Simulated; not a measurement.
Reactions of CH8SSi3, SMILES `[SiH3]C1([SiH3])[SiH2]S1`.

Computed with an electronic-structure code on PBE0-D4/def2-TZVP structures; ΔE is electronic, products minus reactants. CCSD(T)/CBS adds triple-zeta CCSD(T) − MP2 to the extrapolated MP2 energy (def2 sets, frozen cores). This one scheme is used for every species. DFT in def2-TZVPP. def2 core potentials past Kr. For Ga, In outer-core shells are correlated without core-valence functions, which leaves a few kJ/mol of doubt a bond. Scalar relativity is left out up to krypton. Each species was taken in one conformer, which may not be the lowest.

| reaction | CCSD(T)/CBS(def2) (eV) |
| --- | --- |
| `[SiH3]C1([SiH3])[SiH2]S1` + `C=C=C(F)Cl` → `FC(Cl)=C=C[SiH3]` + `[SiH3]C1[SiH2]S1` | 0.14 |
| `[SiH3]C1([SiH3])[SiH2]S1` + `[CH3][In]([OH])[F]` → `[CH3][In]([F])[O][SiH3]` + `[SiH3]C1[SiH2]S1` | ? |
| `[SiH3]C1([SiH3])[SiH2]S1` + `NBO` → `NBO[SiH3]` + `[SiH3]C1[SiH2]S1` | -0.70 |
| `[SiH3]C1([SiH3])[SiH2]S1` + `OC(O)N[SiH3]` → `OC([SiH3])N[SiH3]` + `OC1([SiH3])[SiH2]S1` | 1.15 |
| `[SiH3]C1([SiH3])[SiH2]S1` + `CCCO` → `CCCO[SiH3]` + `[SiH3]C1[SiH2]S1` | -0.70 |
| `[SiH3]C1([SiH3])[SiH2]S1` + `[OH][GaH][F]` → `[F][GaH][O][SiH3]` + `[SiH3]C1[SiH2]S1` | ? |
| `[SiH3]C1([SiH3])[SiH2]S1` + `OCF` → `FCO[SiH3]` + `[SiH3]C1[SiH2]S1` | -0.62 |
| `[SiH3]C1([SiH3])[SiH2]S1` + `NB(O)O[SiH3]` → `NB(O[SiH3])O[SiH3]` + `[SiH3]C1[SiH2]S1` | ? |
| `[SiH3]C1([SiH3])[SiH2]S1` + `C=[CH][InH2]` → `C=[C]([SiH3])[InH2]` + `[SiH3]C1[SiH2]S1` | 0.12 |
| `[SiH3]C1([SiH3])[SiH2]S1` + `O[SiH](O)S` → `O[SiH](O)S[SiH3]` + `[SiH3]C1[SiH2]S1` | -0.45 |

Fill in the missing values. (Estimate.)

The program gave: `[SiH3]C1([SiH3])[SiH2]S1` + `[CH3][In]([OH])[F]` → `[CH3][In]([F])[O][SiH3]` + `[SiH3]C1[SiH2]S1`: -0.89 eV; `[SiH3]C1([SiH3])[SiH2]S1` + `[OH][GaH][F]` → `[F][GaH][O][SiH3]` + `[SiH3]C1[SiH2]S1`: -0.86 eV; `[SiH3]C1([SiH3])[SiH2]S1` + `NB(O)O[SiH3]` → `NB(O[SiH3])O[SiH3]` + `[SiH3]C1[SiH2]S1`: -0.70 eV.

Largest T1 diagnostic: 0.016, for `[CH3][In]([OH])[F]`.

Wall times of runs on species here (5 to 15 atoms): PBE0-D4/def2-TZVPP single point (23 runs), 0.9 to 9.5 s each on 2 to 4 threads, plus one NVIDIA H100 GPU for one of the runs; PBE0-D4/def2-TZVP vibrational analysis (16 runs), 24 s to 3.8 min each on 2 to 4 threads, plus one NVIDIA H100 GPU for 2 of the runs. They ran on various AMD EPYC, Arm Neoverse and Intel Xeon processors (where recorded). Some hosts and some GPUs were shared, and the program was a development build.
